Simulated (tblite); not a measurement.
Record of a relaxation.

Compound: C6H8F2.
SMILES with atom numbers: `[CH3:1][C:2]([CH3:3])=[CH:4]/[C:5]([F:6])=[CH:7]/[F:8]` (hydrogens: H9, H10, H11 on C1; H12, H13, H14 on C3; H15 on C4; H16 on C7)

Computed with GFN2-xTB (tblite), gas phase: L-BFGS steps from a force-field or distance-geometry start until the largest atomic force falls under 0.01 eV/Å. 12 of its 83 geometries are shown.

Step 0: E = -716.4757 eV, largest atomic force 2.473 eV/Å
```
atom  x, y, z in Å  |  force x, y, z in eV/Å
C1     -1.781   -0.196   -1.059    0.266   0.028  -0.925
C2     -0.777    0.021    0.021   -0.340  -0.012   0.418
C3     -1.231    0.421    1.388   -1.260  -0.096  -0.009
C4      0.508   -0.164   -0.271    0.162   0.135   0.852
C5      1.580    0.001    0.722    0.616  -0.299  -1.447
F6      1.354    0.370    1.998   -0.026  -0.161  -0.518
C7      2.830   -0.220    0.270   -0.118   0.629   2.389
F8      3.908   -0.080    1.122   -0.709  -0.256  -1.121
H9     -1.377   -0.988   -1.741   -0.718   0.541   0.525
H10    -2.785   -0.446   -0.687    0.505   0.100  -0.243
H11    -1.810    0.737   -1.668   -0.336  -0.566   0.374
H12    -0.998   -0.379    2.112   -0.052   0.472  -0.233
H13    -0.784    1.366    1.717   -0.127  -0.367  -0.063
H14    -2.341    0.538    1.356    0.799   0.024   0.240
H15     0.715   -0.462   -1.296    0.613   0.076   0.464
H16     2.980   -0.510   -0.727    0.724  -0.247  -0.705
```

Step 7: E = -716.7842 eV, largest atomic force 0.200 eV/Å
```
atom  x, y, z in Å  |  force x, y, z in eV/Å
C1     -1.778   -0.184   -1.077   -0.128  -0.038  -0.086
C2     -0.801    0.015    0.035   -0.016   0.010  -0.030
C3     -1.299    0.416    1.385   -0.038   0.018   0.040
C4      0.499   -0.162   -0.229    0.070   0.007  -0.017
C5      1.604   -0.004    0.676    0.058  -0.043   0.047
F6      1.341    0.357    1.946    0.189   0.011   0.066
C7      2.859   -0.222    0.279    0.188  -0.005   0.011
F8      3.932   -0.097    1.076   -0.040   0.006   0.006
H9     -1.441   -0.982   -1.741   -0.033   0.114  -0.009
H10    -2.763   -0.441   -0.703   -0.060   0.011   0.054
H11    -1.866    0.733   -1.665   -0.021  -0.079   0.060
H12    -1.022   -0.345    2.116   -0.164   0.017  -0.010
H13    -0.813    1.336    1.708   -0.127   0.041  -0.021
H14    -2.379    0.558    1.397    0.114  -0.042  -0.028
H15     0.813   -0.450   -1.218   -0.042  -0.045  -0.133
H16     3.108   -0.518   -0.728    0.050   0.016   0.051
```

Step 15: E = -716.8077 eV, largest atomic force 0.097 eV/Å
```
atom  x, y, z in Å  |  force x, y, z in eV/Å
C1     -1.791   -0.184   -1.067   -0.058  -0.015  -0.076
C2     -0.794    0.010    0.035   -0.021   0.028  -0.017
C3     -1.316    0.419    1.377   -0.043   0.008   0.028
C4      0.509   -0.167   -0.227    0.027   0.004   0.002
C5      1.633   -0.014    0.664    0.015  -0.017   0.047
F6      1.406    0.349    1.943   -0.076   0.018   0.040
C7      2.893   -0.227    0.277    0.084  -0.006  -0.027
F8      3.950   -0.093    1.095   -0.066   0.004  -0.018
H9     -1.473   -0.963   -1.758    0.029   0.034   0.029
H10    -2.773   -0.444   -0.680    0.022  -0.024   0.065
H11    -1.902    0.737   -1.645    0.027   0.007   0.080
H12    -1.071   -0.339    2.121   -0.008   0.029  -0.005
H13    -0.855    1.350    1.703   -0.015  -0.021  -0.002
H14    -2.396    0.551    1.364    0.054  -0.005  -0.052
H15     0.807   -0.457   -1.223    0.000  -0.032  -0.064
H16     3.167   -0.519   -0.723    0.031  -0.012  -0.031
```

Step 22: E = -716.8125 eV, largest atomic force 0.056 eV/Å
```
atom  x, y, z in Å  |  force x, y, z in eV/Å
C1     -1.793   -0.183   -1.058   -0.010  -0.004  -0.031
C2     -0.787    0.010    0.034   -0.005  -0.015   0.019
C3     -1.320    0.421    1.368   -0.018   0.023   0.048
C4      0.514   -0.172   -0.234    0.008  -0.023  -0.006
C5      1.638   -0.022    0.658    0.014   0.019  -0.003
F6      1.398    0.345    1.934   -0.009  -0.009   0.003
C7      2.901   -0.228    0.272    0.040  -0.007   0.017
F8      3.947   -0.089    1.101   -0.006   0.006   0.008
H9     -1.471   -0.948   -1.760    0.002   0.024  -0.021
H10    -2.762   -0.459   -0.651    0.011  -0.021  -0.017
H11    -1.913    0.750   -1.610   -0.041  -0.003   0.013
H12    -1.088   -0.330    2.121   -0.001  -0.019   0.000
H13    -0.870    1.353    1.703    0.024   0.034  -0.009
H14    -2.398    0.551    1.330    0.001   0.012   0.011
H15     0.804   -0.469   -1.231    0.021  -0.019  -0.039
H16     3.192   -0.521   -0.723   -0.032   0.003   0.004
```

Step 30: E = -716.8191 eV, largest atomic force 0.134 eV/Å
```
atom  x, y, z in Å  |  force x, y, z in eV/Å
C1     -1.797   -0.184   -1.052   -0.021   0.012   0.004
C2     -0.775    0.003    0.027   -0.019  -0.032   0.014
C3     -1.310    0.437    1.357   -0.009   0.027   0.011
C4      0.524   -0.202   -0.244   -0.034   0.045  -0.016
C5      1.645   -0.035    0.650   -0.081  -0.039   0.018
F6      1.370    0.328    1.921    0.111   0.004   0.025
C7      2.917   -0.230    0.285   -0.132   0.015  -0.006
F8      3.951   -0.073    1.127   -0.035  -0.024  -0.099
H9     -1.452   -0.875   -1.818    0.013   0.061  -0.008
H10    -2.733   -0.553   -0.639    0.031  -0.045  -0.001
H11    -2.008    0.778   -1.523    0.017  -0.041   0.008
H12    -1.107   -0.307    2.126    0.054  -0.036  -0.030
H13    -0.854    1.367    1.687    0.088   0.037  -0.015
H14    -2.383    0.589    1.310   -0.077   0.000  -0.043
H15     0.807   -0.511   -1.241    0.011  -0.004   0.035
H16     3.198   -0.521   -0.716    0.082   0.021   0.104
```

Step 37: E = -716.8366 eV, largest atomic force 0.068 eV/Å
```
atom  x, y, z in Å  |  force x, y, z in eV/Å
C1     -1.812   -0.188   -1.054    0.018   0.005   0.039
C2     -0.780   -0.006    0.015    0.030   0.025  -0.015
C3     -1.295    0.467    1.341    0.015  -0.004  -0.038
C4      0.516   -0.231   -0.245    0.018  -0.011   0.030
C5      1.631   -0.060    0.659    0.022   0.026  -0.012
F6      1.371    0.309    1.932   -0.006  -0.022  -0.013
C7      2.906   -0.231    0.298   -0.006  -0.021  -0.032
F8      3.937   -0.057    1.139   -0.026   0.005   0.038
H9     -1.423   -0.740   -1.907    0.009   0.029   0.040
H10    -2.678   -0.713   -0.654    0.016  -0.010  -0.036
H11    -2.150    0.791   -1.402   -0.006  -0.046   0.029
H12    -1.105   -0.276    2.114   -0.025  -0.009  -0.026
H13    -0.791    1.381    1.651   -0.037   0.013  -0.019
H14    -2.365    0.652    1.289   -0.004   0.016   0.023
H15     0.808   -0.569   -1.231    0.007   0.025   0.050
H16     3.222   -0.519   -0.690   -0.024  -0.020  -0.060
```

Step 45: E = -716.8425 eV, largest atomic force 0.057 eV/Å
```
atom  x, y, z in Å  |  force x, y, z in eV/Å
C1     -1.814   -0.191   -1.048   -0.003  -0.011   0.013
C2     -0.774    0.000    0.009   -0.001   0.002  -0.008
C3     -1.290    0.495    1.325    0.014   0.006  -0.013
C4      0.519   -0.247   -0.245   -0.013  -0.029   0.025
C5      1.632   -0.079    0.660   -0.003   0.055  -0.014
F6      1.369    0.285    1.933   -0.001  -0.016  -0.002
C7      2.908   -0.238    0.299   -0.021  -0.021  -0.002
F8      3.925   -0.051    1.155    0.024  -0.026  -0.025
H9     -1.401   -0.627   -1.954    0.024   0.021  -0.006
H10    -2.612   -0.835   -0.681    0.007  -0.033   0.022
H11    -2.263    0.772   -1.290    0.006   0.006  -0.035
H12    -1.121   -0.248    2.103   -0.011   0.003   0.011
H13    -0.772    1.402    1.629   -0.003   0.015   0.012
H14    -2.354    0.705    1.269   -0.009  -0.013  -0.010
H15     0.813   -0.607   -1.222   -0.016   0.038   0.024
H16     3.228   -0.525   -0.689    0.006   0.003   0.008
```

Step 52: E = -716.8456 eV, largest atomic force 0.044 eV/Å
```
atom  x, y, z in Å  |  force x, y, z in eV/Å
C1     -1.806   -0.199   -1.046    0.013   0.011  -0.005
C2     -0.774    0.015    0.015   -0.021   0.009   0.002
C3     -1.296    0.519    1.325   -0.013  -0.015   0.005
C4      0.518   -0.239   -0.235   -0.022   0.005  -0.004
C5      1.634   -0.078    0.666   -0.003  -0.001  -0.004
F6      1.375    0.268    1.944    0.012   0.016   0.005
C7      2.905   -0.252    0.294    0.013   0.001   0.009
F8      3.937   -0.084    1.137    0.016  -0.017   0.017
H9     -1.368   -0.563   -1.971    0.033  -0.022  -0.018
H10    -2.551   -0.917   -0.707   -0.002  -0.006   0.031
H11    -2.324    0.737   -1.253   -0.016   0.023   0.010
H12    -1.137   -0.223    2.107   -0.006   0.004   0.006
H13    -0.781    1.426    1.635   -0.007  -0.018  -0.031
H14    -2.361    0.727    1.257    0.009   0.000   0.003
H15     0.807   -0.597   -1.213    0.013   0.009  -0.008
H16     3.215   -0.532   -0.698   -0.019   0.002  -0.018
```

Step 60: E = -716.8468 eV, largest atomic force 0.016 eV/Å
```
atom  x, y, z in Å  |  force x, y, z in eV/Å
C1     -1.801   -0.200   -1.048   -0.003  -0.003   0.002
C2     -0.775    0.020    0.018   -0.009  -0.013   0.004
C3     -1.305    0.514    1.328    0.006   0.002   0.000
C4      0.519   -0.225   -0.232   -0.006   0.013  -0.002
C5      1.637   -0.070    0.669    0.001   0.001  -0.001
F6      1.383    0.277    1.948   -0.006   0.007  -0.002
C7      2.905   -0.256    0.291    0.004   0.000   0.002
F8      3.943   -0.108    1.128    0.007  -0.006   0.008
H9     -1.354   -0.585   -1.960   -0.007   0.001  -0.010
H10    -2.553   -0.906   -0.698   -0.005  -0.007   0.003
H11    -2.310    0.736   -1.273    0.002   0.003   0.001
H12    -1.141   -0.225    2.112    0.005   0.000  -0.007
H13    -0.794    1.425    1.634   -0.002   0.005   0.007
H14    -2.371    0.716    1.260    0.009  -0.005  -0.007
H15     0.810   -0.573   -1.213    0.006   0.006   0.006
H16     3.201   -0.531   -0.707   -0.003  -0.005  -0.005
```

Step 67: E = -716.8470 eV, largest atomic force 0.012 eV/Å
```
atom  x, y, z in Å  |  force x, y, z in eV/Å
C1     -1.801   -0.203   -1.047   -0.001   0.007  -0.001
C2     -0.775    0.019    0.018   -0.003  -0.002   0.003
C3     -1.305    0.512    1.328    0.000  -0.001  -0.002
C4      0.520   -0.219   -0.233   -0.003   0.001  -0.004
C5      1.638   -0.065    0.668   -0.001   0.004   0.001
F6      1.384    0.283    1.947   -0.002   0.007   0.005
C7      2.905   -0.257    0.291    0.001  -0.002   0.002
F8      3.945   -0.116    1.128    0.003  -0.001   0.005
H9     -1.358   -0.593   -1.959   -0.002  -0.001   0.003
H10    -2.559   -0.902   -0.695    0.010   0.006   0.000
H11    -2.304    0.737   -1.276   -0.007  -0.004   0.000
H12    -1.139   -0.227    2.111    0.000   0.005  -0.006
H13    -0.799    1.425    1.635    0.000  -0.007  -0.003
H14    -2.372    0.711    1.258    0.004  -0.005   0.006
H15     0.814   -0.565   -1.213   -0.001   0.000  -0.008
H16     3.199   -0.533   -0.707    0.003  -0.006  -0.002
```

Step 75: E = -716.8472 eV, largest atomic force 0.019 eV/Å
```
atom  x, y, z in Å  |  force x, y, z in eV/Å
C1     -1.803   -0.203   -1.047    0.009   0.001   0.011
C2     -0.774    0.021    0.014    0.001   0.015   0.011
C3     -1.303    0.513    1.326   -0.004  -0.001   0.006
C4      0.522   -0.213   -0.236   -0.005   0.000  -0.002
C5      1.638   -0.060    0.668   -0.002  -0.001  -0.003
F6      1.382    0.295    1.944    0.002   0.003   0.001
C7      2.905   -0.261    0.296    0.000  -0.002  -0.002
F8      3.944   -0.127    1.133   -0.005   0.005   0.007
H9     -1.361   -0.578   -1.965    0.004  -0.003  -0.009
H10    -2.546   -0.917   -0.695   -0.007  -0.007  -0.003
H11    -2.322    0.731   -1.262   -0.001   0.002  -0.004
H12    -1.135   -0.225    2.109    0.007   0.002  -0.003
H13    -0.798    1.427    1.632   -0.009  -0.007   0.000
H14    -2.370    0.709    1.258    0.005   0.003   0.003
H15     0.816   -0.559   -1.217    0.001   0.000  -0.006
H16     3.199   -0.542   -0.702    0.004  -0.009  -0.007
```

Step 82: E = -716.8475 eV, largest atomic force 0.009 eV/Å
```
atom  x, y, z in Å  |  force x, y, z in eV/Å
C1     -1.804   -0.203   -1.047   -0.006  -0.002  -0.007
C2     -0.774    0.027    0.012   -0.002   0.001  -0.005
C3     -1.303    0.511    1.327   -0.001   0.002   0.001
C4      0.522   -0.202   -0.242    0.001   0.001   0.003
C5      1.637   -0.052    0.663    0.003  -0.001  -0.002
F6      1.383    0.315    1.937    0.000   0.001  -0.007
C7      2.904   -0.270    0.298    0.004   0.004   0.000
F8      3.938   -0.137    1.142    0.003   0.000  -0.004
H9     -1.362   -0.575   -1.967    0.007   0.002   0.006
H10    -2.540   -0.923   -0.693   -0.004   0.002  -0.005
H11    -2.331    0.727   -1.262    0.002   0.000   0.008
H12    -1.124   -0.229    2.107   -0.002  -0.003   0.001
H13    -0.804    1.428    1.635    0.004   0.005  -0.002
H14    -2.371    0.699    1.265   -0.004  -0.008  -0.001
H15     0.817   -0.543   -1.224   -0.004  -0.001   0.006
H16     3.203   -0.563   -0.695   -0.002  -0.004   0.007
```

Problem. Summarise the path.

Solution. The energy falls by 0.3717 eV from step 0 to step 82; nine tenths of that is first reached at step 19. It rises by more than 0.2 meV at step 35. The largest force goes from 2.473 to 0.009 eV/Å. Among the bonds C7–F8 changes most, from 1.381 to 1.342 Å; the atoms move by 0.269 Å rms after alignment.

Problem. Follow the three bonds and two angles with the largest change from start to end.

Solution. 
```
step  E above end (eV)  largest force (eV/Å)  C7–F8 (Å)  C1–H9 (Å)  C3–H14 (Å)  C5–C4–H15 (°)  C4–C5–C7 (°)
   0            0.3717                 2.473      1.381      1.121       1.117          121.9         115.5
   4            0.1058                 0.530      1.335      1.082       1.078          115.7         120.8
   7            0.0632                 0.200      1.342      1.090       1.089          112.5         121.2
  11            0.0472                 0.172      1.339      1.087       1.084          112.5         121.7
  14            0.0416                 0.104      1.343      1.089       1.087          112.4         122.4
  18            0.0373                 0.067      1.341      1.087       1.086          112.9         122.7
  21            0.0354                 0.052      1.342      1.087       1.086          113.0         122.7
  25            0.0338                 0.039      1.342      1.087       1.087          113.0         123.0
  29            0.0304                 0.139      1.342      1.086       1.085          113.4         123.3
  32            0.0223                 0.172      1.344      1.090       1.087          113.8         123.7
  36            0.0118                 0.091      1.342      1.088       1.087          113.5         123.4
  39            0.0073                 0.059      1.342      1.087       1.085          113.3         123.6
  43            0.0056                 0.043      1.342      1.086       1.087          113.2         123.6
  46            0.0045                 0.059      1.342      1.087       1.086          113.3         123.6
  50            0.0024                 0.046      1.342      1.087       1.087          113.3         123.4
  53            0.0015                 0.033      1.342      1.086       1.086          113.2         123.1
  57            0.0008                 0.016      1.342      1.087       1.087          113.1         123.1
  61            0.0006                 0.012      1.342      1.087       1.087          113.1         122.9
  64            0.0005                 0.014      1.342      1.087       1.087          113.0         122.9
  68            0.0005                 0.014      1.342      1.087       1.087          113.0         122.9
  71            0.0004                 0.016      1.342      1.087       1.087          113.0         122.8
  75            0.0003                 0.019      1.342      1.086       1.087          113.0         122.9
  78            0.0001                 0.015      1.342      1.087       1.087          113.0         122.9
  82            0.0000                 0.009      1.342      1.087       1.087          113.0         123.0
```

The cost below is that of the whole relaxation. On one thread, Arm Neoverse N1 (aarch64), shared host, this took 0.75 s wall.
